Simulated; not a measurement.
A set of 12 reactions (redistribution), with CCSD(T)/CBS values in kJ/mol:

```csv
reaction,ΔE
`CN[SiH2]NC` + `O=[CH][AlH][F]` → `CN[SiH2]C=O` + `C[NH][AlH][F]`,-39.6
`[SiH3][SnH3]` + `CN([SiH3])[SiH2]Cl` → `CN([SiH3])[SiH3]` + `Cl[SiH2][SnH3]`,26.4
`SB(S)Br` + `C[CH2][Ga]([OH])[OH]` → `CCB(S)Br` + `[OH][Ga]([OH])[SH]`,-36.4
`[NH2][GeH2][SiH2]O` + `F[SiH](S)S` → `O[SiH2][GeH2][SH]` + `N[SiH](F)S`,-54.8
`[OH][GeH2][I]` + `CS[SiH](C)S` → `[CH3][GeH2][I]` + `CS[SiH](O)S`,-63.3
`C=C[Si](N)(C=C)C=C` + `CN(C)B(F)F` → `C=C[Si](N)(C=C)N(C)C` + `C=CB(F)F`,48.0
`C=C[Si](O)(O)[SiH3]` + `F[CH2][SnH2][SH]` → `C=C[Si](O)(O)S` + `F[CH2][SnH2][SiH3]`,-42.4
`C[SiH2][BH][ZnH]` + `[CH3][Al]1[CH2][SiH2]1` → `C[SiH2][Al]1[CH2][SiH2]1` + `C[BH][ZnH]`,-20.4
`[CH3][In]([SiH3])[Cl]` + `NBO` → `[CH3][In]([NH2])[Cl]` + `OB[SiH3]`,157.3
`[OH][Sn][F]` + `[F][In]([F])[SH]` → `[F][Sn][SH]` + `[OH][In]([F])[F]`,41.2
`[Cl][Zr]([Cl])([Cl])[Cl]` + `N[SiH2]S[SiH2]F` → `[NH2][Zr]([Cl])([Cl])[Cl]` + `F[SiH2]S[SiH2]Cl`,46.9
`FCO[SiH2]BCl` + `NC[SiH3]` → `FCO[SiH2][SiH3]` + `NCBCl`,-37.5
```

Computed with an electronic-structure code on PBE0-D4/def2-TZVP structures; ΔE is electronic, products minus reactants. CCSD(T)/CBS is the MP2 limit (def2-TZVPP, def2-QZVPP) plus CCSD(T) − MP2 in def2-TZVPP, frozen cores. This one scheme is used for every species. Functionals use def2-TZVPP. B3LYP here is the variant with VWN-RPA as its local correlation; programs differ in this. Elements past krypton have def2 core potentials. For Br, Ga, Ge, I, In, Sn, Zr outer-core shells are correlated without core-valence functions, which leaves a few kJ/mol of doubt a bond. Scalar relativity is left out up to krypton. One conformer a species, not always the lowest.

(1) Give the mean, mean absolute and largest difference (level minus CCSD(T)/CBS, kJ/mol) for: PBE-D4, ωB97X-V, B2PLYP, r2SCAN, B3LYP, HF/def2-TZVPP, MP2/def2-TZVPP, SCS-MP2/def2-TZVPP, CCSD(T)/def2-TZVPP, HF/def2-QZVPP, MP2/def2-QZVPP, HF/CBS(def2), MP2/CBS(def2), CCSD/CBS(def2). (Estimate.)

The largest T1 diagnostic in the set is 0.018, for `[OH][Sn][F]` (customary mark 0.02).

CCSD(T)/CBS is a level of theory with its own doubt, and the functionals carry their triple-zeta basis error, so these figures describe this set and don't rank the functionals.

## Answers

(1) Computed: 
| level | mean | mean absolute | largest |
| --- | --- | --- | --- |
| PBE-D4 | 1.1 | 5.2 | 10.5 |
| ωB97X-V | 0.0 | 1.8 | 5.6 |
| B2PLYP | 0.6 | 2.0 | 6.9 |
| r2SCAN | 0.2 | 3.6 | 11.6 |
| B3LYP | 0.8 | 3.3 | 10.7 |
| HF/def2-TZVPP | -1.5 | 6.8 | -23.4 |
| MP2/def2-TZVPP | 0.3 | 1.5 | 5.2 |
| SCS-MP2/def2-TZVPP | 0.1 | 1.3 | 3.9 |
| CCSD(T)/def2-TZVPP | -0.2 | 1.1 | -4.2 |
| HF/def2-QZVPP | -1.4 | 7.1 | -24.9 |
| MP2/def2-QZVPP | 0.4 | 1.3 | -4.2 |
| HF/CBS(def2) | -1.4 | 7.2 | -25.1 |
| MP2/CBS(def2) | 0.5 | 1.3 | -4.4 |
| CCSD/CBS(def2) | -0.4 | 1.5 | -4.5 |

Wall-clock times of runs on species here (4 to 23 atoms): PBE-D4/def2-TZVPP single point (48 runs), 0.55 to 13 s each on 2 to 6 threads, plus one NVIDIA H100 GPU for 4 of the runs; PBE0-D4/def2-TZVPP single point (48 runs), 0.5 to 17 s each on 2 to 6 threads, plus one NVIDIA H100 GPU for 4 of the runs; MP2/def2-QZVPP single point (42 runs), 3.2 to 53 s each on 2 to 6 threads, plus one NVIDIA H100 GPU for 5 of the runs; CCSD(T)/def2-QZVPP single point (4 runs), 6.5 to 86 s each on 2 to 4 threads, plus one NVIDIA H100 GPU for 2 of the runs; CCSD(T)/def2-TZVPP single point (46 runs), 2.9 s to 19 min each on 2 to 6 threads, plus one NVIDIA H100 GPU for 6 of the runs; PBE0-D4/def2-TZVP vibrational analysis (31 runs), 10 s to 5.7 min each on 2 to 4 threads. They ran on various AMD EPYC, Arm Neoverse and Intel Xeon processors (where recorded). Some hosts and some GPUs were shared, and the program was a development build.
